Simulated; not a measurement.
Ideal-gas functions of BrFH2OSn (`[OH][SnH]([F])[Br]`) at 298.15 K and 1 bar, from a frequency run at PBE0-D4/def2-TZVP.

Molar mass 235.63 g/mol, point group C1 (symmetry number 1), electronic degeneracy 1, moments of inertia 114.83, 397.195, 453.034 u Å². Harmonic wavenumbers (cm⁻¹, unscaled): 108, 136, 164, 205, 271, 533, 549, 633, 658, 873, 2020, 3883.

Use S(trans) = R[1.5 ln M + 2.5 ln T − 1.1517]; rotational temperatures θ = 24.2544 K / I; S(rot) = R[ln(√π/σ · √(T³/θAθBθC)) + 1.5]; for each mode x = 1.438777 ν̃/T, S = R[x/(eˣ − 1) − ln(1 − e⁻ˣ)] and H = RT x/(eˣ − 1); 1 cm⁻¹ = 0.0119627 kJ/mol; R = 8.31446 J/(mol·K).

Question: By hand: the entropy, in J/(mol·K).

Answer: Translation 177.0. Rotation: θ = 0.2112, 0.0611, 0.0535 K, giving 118.5. Vibration, mode by mode: 13.83, 11.96, 10.47, 8.74, 6.65, 2.43, 2.29, 1.66, 1.51, 0.65, 0.01, 0.00, in all 60.2. Electronic 0.0. Sum 355.7 J/(mol·K).

Question: By hand: H − E and G − E in kJ/mol, counted from the electronic energy.

Answer: Zero-point energy ½ × 10033 × 0.0119627 = 60.0; thermal vibration 9.8; translation, rotation and pV give 4 RT = 9.9. H − E = 79.7 kJ/mol, and G − E = 79.7 − 298.15 × 355.7/1000 = -26.4 kJ/mol.

Vibration gives 17 % of the entropy, 25.8 J/(mol·K) of it from the modes under 150 cm⁻¹: soft modes count most, and the harmonic formula is weakest for them. The sum counts one conformer and one mirror image; others add a mixing term.

Wall-clock times of runs on this molecule (6 atoms): PBE0-D4/def2-TZVP relaxation, 14 s; PBE0-D4/def2-TZVP vibrational analysis, 54 s. They ran on 4 threads of Intel Xeon Platinum 8581C. The hosts were shared, and the program was a development build.
